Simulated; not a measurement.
System: BiCl2, charge 1, singlet. BiCl2+ (SMILES [Cl][Bi+][Cl]).
B3LYP-D3(BJ)/def2-TZVP minimum from the program:
```
Bi
Cl 1 2.3662
Cl 1 2.3662 2 99.55
```
Charge +1, spin multiplicity 1.

Total energies in def2-SVP, 18 correlated electrons, 19 frozen orbitals. UHF or UKS for unpaired electrons; spin-orbit terms are left out. Correlated methods leave the cores frozen (noble-gas shells, and filled d and f shells in the p block). Past Kr the def2 sets carry scalar-relativistic core potentials. Spin-orbit terms, left out, reach several kcal/mol for Br and I, and more for heavier atoms. The spin of BiCl2+ ([Cl][Bi+][Cl], singlet) was assumed, and the state is the lowest solution found for it.

```json
[
 {"method": "HF", "program": "unnamed code", "energy (Eh)": "-1132.04255", "minus CCSDTQ (mEh)": "377.15"},
 {"method": "MP2", "program": "unnamed code", "energy (Eh)": "-1132.37709", "minus CCSDTQ (mEh)": "42.60"},
 {"method": "CCSD", "program": "unnamed code", "energy (Eh)": "-1132.40506", "minus CCSDTQ (mEh)": "14.64"},
 {"method": "CCSD(T)", "program": "unnamed code", "energy (Eh)": "-1132.41734", "minus CCSDTQ (mEh)": "2.35"},
 {"method": "CCSDT(Q)", "program": "unnamed code", "energy (Eh)": "-1132.41988", "minus CCSDTQ (mEh)": "-0.18"},
 {"method": "CCSDTQ", "program": "unnamed code", "energy (Eh)": "-1132.41970", "minus CCSDTQ (mEh)": "0.00"}
]
```

Rough core times of the program's runs on a shared machine: CCSD(T) under 20 s, CCSDT(Q) 60 s, CCSDTQ 80 min.
